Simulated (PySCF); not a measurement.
**Radial density of At (astatine, neutral)**

MN15, [Xe] 4f14 5d10 6s2 6p4 6d1, one real determinant (an excited configuration). Computed with PySCF 2.14 in aug-cc-pwCVTZ-DK3 (11s10p8d5f1g, 125 functions), with the spin-free X2C one-electron Hamiltonian (Gaussian nucleus).

```csv
r (bohr),4πr²ρ (e/bohr),4πr²(ρα − ρβ)
0.0145,111.5,0.0106
0.0244,112.1,0.0249
0.0411,159.3,0.0212
0.0691,135.8,-0.0031
0.116,148.6,0.0478
0.196,103.4,0.0012
0.329,105.4,0.0887
0.553,44.93,0.0967
0.931,24.84,0.0364
1.57,7.571,0.6660
2.63,2.527,1.0476
4.43,0.4976,0.3579
7.45,0.03308,0.0320
```

Densities and radii are taken from the X2C orbitals without a picture-change correction, which distorts them close to the nucleus.

⟨L²⟩ = 8.02 against 12 for a pure F term, so this real determinant mixes terms. Spin-orbit coupling is strong in this species (close to jj coupling), so the high-spin LS determinant is a model state, not a physical level. The outer electron is Rydberg-like, and this basis confines it to a smaller radius and binds it less than a complete one would.

Q: Where is the radial spin density 4πr²(ρα − ρβ) most negative, and why is it negative at all?

A: Around r = 0.0691 bohr, down to -0.0031 e/bohr: exchange with the open shell polarises the paired shells in an unrestricted calculation.
